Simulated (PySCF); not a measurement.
Species: B(SeMe2)H3, C2H9BSe.
SMILES: `[H]B([H])([H])<-[Se](C)C`

The closed-shell ground state was solved at several levels (PySCF, density fitting, gas phase). Isolated species at its PBE0-D3(BJ)/def2-SVP geometry, gas phase. The calculation is non-relativistic and has no spin–orbit coupling, an omission that weighs most on selenium.

| level | basis functions | total energy (Eh) | HOMO (eV) | LUMO (eV) | gap (eV) | dipole (D) |
| --- | --- | --- | --- | --- | --- | --- |
| KT2/pcSseg-1 | 137 | -2518.9820 | -6.60 | -1.03 | 5.57 | 4.59 |
| wB97X-D/def2-SVPD | 173 | -2507.6768 | -9.53 | 1.48 | 11.01 | 4.65 |
| PBE0/pcSseg-1 | 137 | -2507.3152 | -7.75 | 0.03 | 7.78 | 4.76 |

(1) What might B3LYP/pcJ-1 (pcSseg-1 on Se) (212 basis functions) give for the same quantities?

(2) Over all these levels, which gives the widest orbital gap and which the narrowest?

(3) How far do the dipole and the HOMO energy spread over the levels?

## Answers

(1) Total energy -2507.8192 Eh, HOMO -7.54 eV, LUMO -0.20 eV, gap 7.34 eV, dipole 4.74 D.

(2) wB97X-D/def2-SVPD (range-separated hybrid) has the widest, 11.01 eV, and KT2/pcSseg-1 (GGA) the narrowest, 5.57 eV. Functional and basis both differ between the two, so the spread mixes both effects.

(3) The dipole runs from 4.59 to 4.76 D (mean 4.68 D) and the HOMO from -9.53 to -6.60 eV.

The pairwise dispersion term of wB97X-D wasn't added to the energies; at a given geometry it leaves orbitals and properties as they are.

Time and hardware: 4 timed runs behind this (inputs of 13 atoms) took 37 to 61 s of wall time each, on one thread of AMD EPYC. Of these: PBE0/pcSseg-1 NMR shielding, 37 s; KT2/pcSseg-1 NMR shielding, 39 s; TDDFT wB97X-D/def2-SVPD, 55 s. This isn't a like-for-like benchmark. The hosts were shared, so the times are rough.
